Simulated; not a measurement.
One elementary step

Start structure (BH$_{2}$SOF, singlet), relaxed at PBE0-D4/def2-TZVP:

B1  (-0.288, -0.193, -0.138)
S2  (1.034, 0.459, 0.930)
O3  (-0.511, 0.274, -1.385)
H4  (0.079, 0.975, -1.668)
F5  (-1.079, -1.163, 0.297)
H6  (0.764, -0.352, 1.964)
(Å)

The step: BH₂SOF ([OH][B]([F])[SH]) → BOF + H₂S; bonds formed: S2–H4; bonds broken: B1–S2, O3–H4. Basis: def2-TZVPP and def2-QZVPP; cores frozen in the correlated methods. Extrapolation: Hartree–Fock as exp(−7.88 √X), correlation as X^−2.97. Energies below are by CCSD(T) at an estimated basis limit (MP2 extrapolated from triple and quadruple zeta, plus CCSD(T) − MP2 in triple zeta).

**Question.** What are the electronic barrier and the energy of the step, from the start structure to the end structure? (Judge from chemistry; the value comes from the calculation.)

**Answer.** Computed: Barrier 53.52 kcal/mol; step energy 37.55 kcal/mol (uphill); reverse barrier, their difference, 15.97 kcal/mol. Barrier and step energy count from the start structure, the reverse barrier from the end structure.

The saddle point: One imaginary mode of 1086i cm⁻¹.
```
 pair  start (Å)  saddle (Å)  end (Å)
S2–H4       2.82        1.48     1.34
B1–S2       1.82        2.11     2.92
O3–H4       0.96        1.52     2.86
```

Zero-point energy (harmonic, PBE0-D4): ZPE is 19.88 kcal/mol at the start and 15.83 kcal/mol at the saddle, so the barrier goes from 53.52 to 49.46 kcal/mol.

First-order rate constant out of the start structure at 898 K by transition-state theory, with harmonic vibrational free energies alone and no tunnelling: ΔA‡ = 49.72 kcal/mol, so k = (kB T/h) exp(−ΔA‡/kB T) ≈ 10^1 s⁻¹ (an order of magnitude at best: rotation, the number of equivalent paths and anharmonicity are left out).

No T1 diagnostic of these runs exceeds 0.016.

Labels in which every atom is bracketed show which atoms are joined, not bond orders.

For scale, one of the runs: CCSD(T)/def2-TZVPP, 163 basis functions, launched by `dft run in.yaml --threads 2 --pin off --events-out ev --progress --plain --max-ram 4352MiB`. Hardware: 2 CPU threads of an Arm Neoverse V2, shared host. Wall time 28 s; peak host memory 1.3 GiB.
